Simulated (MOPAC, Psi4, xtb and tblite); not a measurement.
Torsional profile of SMILES c1cc(c(cc1)-c1sccc1)C(F)(F)F. Scanned: dihedral C5–C10–C11–S15; all other coordinates were relaxed at GFN2-xTB. Points at φ and −φ are mirror images. Heavy atoms are numbered in the order of the SMILES FC(F)(F)c1ccccc1-c1cccs1, hydrogens after them in the order of the atoms that carry them; the mirror image has the same energies with the sign of each dihedral reversed.

Methods: PBE-D3(BJ)/def2-SVP // GFN2-xTB (Psi4); GFN2-xTB (xtb and tblite); PM3, restricted, heats of formation // GFN2-xTB (MOPAC).

Energies in mEh, each method relative to its own lowest point.

| φ / ° | PBE-D3(BJ)/def2-SVP | GFN2-xTB | PM3 |
|---|---|---|---|
| -160 | 1.5 | 1.3 | 4.0 |
| -140 | 0.0 | 0.0 | 0.8 |
| -120 | 0.6 | 0.7 | 0.0 |
| -100 | 2.1 | 2.4 | 1.3 |
| -80 | 3.2 | 3.2 | 3.4 |
| -60 | 2.1 | 2.4 | 7.5 |
| -40 | 2.7 | 2.6 | 12.9 |
| -20 | 5.5 | 4.8 | 19.3 |
| 0 | 7.8 | 7.2 | 23.5 |
| 20 | 5.5 | 4.8 | 19.3 |
| 40 | 2.7 | 2.6 | 12.9 |
| 60 | 2.1 | 2.4 | 7.5 |
| 80 | 3.2 | 3.2 | 3.4 |
| 100 | 2.1 | 2.4 | 1.3 |
| 120 | 0.6 | 0.7 | 0.0 |
| 140 | 0.0 | 0.0 | 0.8 |
| 160 | 1.5 | 1.3 | 4.0 |
| 180 | 3.2 | 3.8 | 8.3 |
